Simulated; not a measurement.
Born–Oppenheimer molecular dynamics of C₄H₁₀OSi (16 atoms, charge 0, multiplicity 1). It starts from a relaxed structure.

Level of theory: RKS BLYP/STO-3G.

```json
{"ensemble": "NVT, Langevin thermostat", "time step": "0.25 fs", "steps asked": "143", "set temperature": "400 K", "friction": "0.001 /fs", "seed": "240135"}
```

First frame:

```xyz
16
Properties=species:S:1:pos:R:3
C 0.510 0.034 1.914
C 0.704 0.297 0.383
C 0.805 -1.022 -0.529
C -0.261 -0.665 -1.668
Si -0.767 0.892 -0.707
O -2.366 0.750 -0.057
H 1.373 -0.522 2.337
H -0.406 -0.564 2.105
H 0.417 0.989 2.472
H 1.608 0.929 0.241
H 0.494 -1.924 0.041
H 1.828 -1.204 -0.923
H 0.218 -0.479 -2.650
H -1.030 -1.450 -1.802
H -0.569 2.195 -1.361
H -2.581 1.721 0.247
```

**Question.** What does the run give?

**Answer.** All steps were run.

```
steps done                                               : 143
time covered                                             : 35.75 fs
mean temperature over the second half                    : 212 K
spread of the potential energy over the second half      : 3.5 meV per atom
mean potential energy of the second half above the start : 27.7 meV per atom
```

The mean temperature of the second half is 47 % below the set value. A run of 0.036 ps of so small a system gives no equilibrium averages. Limits of this set-up: minimal basis.

**Question.** What happens to the structure?

**Answer.** The same pairs are bonded in the first frame and the last. Pairs count as bonded within 1.25 times the sum of covalent radii (0.12 Å more for H–H). Another seed would give other details.

**Question.** How do temperature and energy run in time?

**Answer.** 
```tsv
time (fs)	T (K)	potential energy less start (eV)
0	375	0.000
1	341	0.092
2	250	0.279
3	193	0.402
4	179	0.434
5	163	0.474
6	131	0.560
7	100	0.622
8	121	0.583
9	188	0.446
10	251	0.310
11	270	0.279
12	250	0.335
13	234	0.359
14	251	0.325
15	245	0.336
16	198	0.428
17	153	0.520
18	155	0.522
19	194	0.440
20	250	0.349
21	259	0.345
22	228	0.411
23	219	0.441
24	238	0.403
25	252	0.370
26	237	0.395
27	214	0.453
28	198	0.485
29	209	0.461
30	226	0.427
31	219	0.440
32	191	0.497
33	171	0.529
34	177	0.509
35	183	0.507
```

Time of the run: 8.7 min on 1 thread of Arm Neoverse V1 (shared host), peak memory 0.1 GiB.
